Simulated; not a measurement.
The numbers below are computed, except where a source is named.
Cm I, 96 electrons, occupied as [Rn] 5f7 6d3 (not the ground configuration). Code: a radial shooting solver on a logarithmic mesh with Libxc functionals. Model: non-relativistic Kohn-Sham, PBEsol, spin-polarised, spherical densities, point nucleus; open shells are filled with parallel spins first (spin-orbit coupling, left out, can overturn this in heavy ions); relativity is left out, which matters for an element this heavy.

Unscreened Slater integrals over Kohn-Sham orbitals (cm^-1). They are taken over the spin-up orbitals.

integral    value
F0(6d,6d)   63505
F2(6d,6d)   31414
F4(6d,6d)   20212
F0(6d,5f)   83605
F2(6d,5f)   22283
F4(6d,5f)   10904
G1(6d,5f)   10315
G3(6d,5f)  7975.2
G5(6d,5f)  6071.1
F0(6d,6p)   78244
F2(6d,6p)   34755
G1(6d,6p)   38375
G3(6d,6p)   23583
F0(6d,6s)   80326
G2(6d,6s)   24221
F0(5f,5f)  178600
F2(5f,5f)   89207
F4(5f,5f)   58418
F6(5f,5f)   42957
F0(5f,6p)  128790
F2(5f,6p)   52357
G2(5f,6p)   29431
G4(5f,6p)   22372
F0(5f,6s)  140980
G3(5f,6s)   32719
F0(6p,6p)  110230
F2(6p,6p)   60018
F0(6p,6s)  116670
G1(6p,6s)   79822
F0(6s,6s)  124670

Derived for the open shells (J is the average intra-shell exchange parameter used in DFT+U). 5f: F4/F2 = 0.655, F6/F2 = 0.482, J = (286 F2 + 195 F4 + 250 F6)/6435 = 7404 cm^-1. 6d: Racah B = F2/49 - 5 F4/441 = 411.9 cm^-1, C = 35 F4/441 = 1604 cm^-1, C/B = 3.89, F4/F2 = 0.643, J = (F2 + F4)/14 = 3688 cm^-1.

Timing: the calculation behind this needed 0.27 s of wall time on one thread (processor not recorded).
